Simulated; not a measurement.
Spin states of OTi ([O]=[Ti]). Each multiplicity (1, 5) was relaxed separately, from its own r2SCANh/def2-TZVP geometry; that of the singlet:

```xyz
2

Ti     0.0194    -0.0480    -0.7988
O     -0.0194     0.0480     0.7988
```

Charge 0. Energies are electronic, without zero-point terms. Runs at multiplicity 3 are not shown (unconverged, doubtful or too high), so this orders the listed states alone. The multiplicity alone is fixed; the spatial state is the one that the search reached.

Results with frozen-core CCSD(T)/def2-TZVP (restricted for the singlet, unrestricted otherwise):

```tsv
state	ΔE (kcal/mol)	<S²> of the reference	point group	bonding	Hessian
singlet	0.0	0.00	C∞v	same bonds	minimum
quintet	64.6	6.01	C∞v	same bonds	not tested (no Hessian)
```

- singlet: Bonds (Å): Ti1–O2 1.605.
- quintet: Bonds (Å): Ti1–O2 1.923.

Frozen core orbitals: 6, fewer than the noble-gas cores hold.
singlet: The log notes that the restricted HF determinant, a minimum among restricted ones, is lowered by spin polarisation, as is common in HF with low-lying triplets, stretched bonds or diradicals.
singlet: A triplet lies lower and the symmetry allows degenerate orbitals, so this restricted singlet may rest on one determinant of a state that needs two.
